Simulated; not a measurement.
Results of the Gaussian-basis code of the program.

C₂H₇BO₂Si at its PBE0-D4/def2-TZVP geometry, where that method's forces vanish. Total charge 0; spin multiplicity 1. The bonds changed during the relaxation, so this is another structure than the one it started from.

| atom | x (Å) | y (Å) | z (Å) |
| --- | --- | --- | --- |
| O1 | -1.065 | 1.465 | -1.262 |
| C2 | 0.075 | 1.310 | -0.300 |
| B3 | -1.229 | 0.738 | 0.182 |
| C4 | 0.027 | -0.164 | -0.182 |
| O5 | 0.106 | -0.841 | -1.457 |
| Si6 | 1.011 | -0.977 | 1.182 |
| H7 | -0.911 | 0.770 | -1.934 |
| H8 | 0.833 | 2.078 | -0.341 |
| H9 | -2.189 | 0.890 | 0.855 |
| H10 | -0.450 | -1.624 | -1.405 |
| H11 | 2.475 | -0.945 | 0.916 |
| H12 | 0.586 | -2.400 | 1.272 |
| H13 | 0.732 | -0.297 | 2.474 |

For each bond, give half the difference of the two atoms' forces along it (eV/Å; positive pushes the atoms apart) under PBE-D4, r2SCAN-D4, B3LYP-D4, ωB97M-V in def2-TZVPP. (An estimate is asked.)

The calculation gave: 
```tsv
bond	length (Å)	PBE-D4	r2SCAN-D4	B3LYP-D4	ωB97M-V
O1–C2	1.500	0.48	0.46	0.39	0.24
O1–B3	1.625	0.36	0.30	0.31	0.20
O1–H7	0.979	0.48	0.01	-0.10	-0.19
C2–B3	1.503	0.38	0.21	0.24	0.27
C2–C4	1.480	0.04	-0.02	0.04	0.16
C2–H8	1.080	-0.04	-0.11	-0.19	-0.23
B3–C4	1.588	0.08	-0.01	0.05	0.11
B3–H9	1.182	-0.12	-0.12	-0.21	-0.22
C4–O5	1.445	0.40	0.41	0.37	0.23
C4–Si6	1.869	-0.13	-0.12	-0.05	-0.07
O5–H10	0.962	0.39	0.00	-0.07	-0.11
Si6–H11	1.488	0.08	-0.02	-0.08	-0.12
Si6–H12	1.488	0.08	-0.02	-0.08	-0.11
Si6–H13	1.486	0.06	-0.02	-0.07	-0.09
```

B3LYP here is the variant with VWN-RPA as its local correlation; programs differ in this.

Wall-clock times of runs on this molecule (13 atoms): PBE-D4/def2-TZVPP single point, 3.6 s; PBE0-D4/def2-TZVPP single point, 4.2 s; r2SCAN-D4/def2-TZVPP single point, 7 s; B3LYP-D4/def2-TZVPP single point, 7.5 s; wB97M-V/def2-TZVPP single point, 16 s; PBE0-D4/def2-TZVP relaxation, 55 s. They ran on 4 threads of Arm Neoverse V1. The hosts were shared, and the program was a development build.
